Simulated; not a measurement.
The potassium ion K13+, configuration [He] 2s1 2p3 (not the ground configuration).

Calculated with a radial shooting solver on a logarithmic mesh with Libxc functionals: scalar-relativistic Kohn-Sham, PBE, spin-polarised, spherical densities, finite nucleus; open shells are filled with parallel spins first; Fermi nuclear charge, rms radius 3.4349 fm.

Energy parts (hartree):
total: -483.75115
kinetic: 487.49902
electron-nucleus: -1027.88588
Hartree: 77.32417
exchange-correlation: -20.68845

Orbitals (lengths in bohr, moments of r in powers of bohr; <r^-3> diverges for s and p1/2; r(max) is where P^2 peaks; r(90%) holds 90 % of the orbital's charge):
\begin{tabular}{lrrrrrr}
orbital & occ. & eigenvalue (hartree) & r(90%) & <r^-3> & <r^4> & r(max) \\ \hline
1s up & 1 & -150.1943 & 0.144 & - & 0.0001970 & 0.05295 \\
1s down & 1 & -149.6463 & 0.144 & - & 0.0001942 & 0.05290 \\
2s up & 1 & -29.63474 & 0.541 & - & 0.03578 & 0.3004 \\
2p up & 3 & -27.64096 & 0.498 & 197.3 & 0.02553 & 0.2419 \\
\end{tabular}

The highest occupied level is 2p up at -752.15 eV. The spin density at the nucleus is 234.8 e/bohr^3 (1s -8.1, 2s 242.9). Spin moment in Bohr magnetons: 4.

Time and hardware: the calculation behind this took 0.08 s of wall time on one thread (processor not recorded).
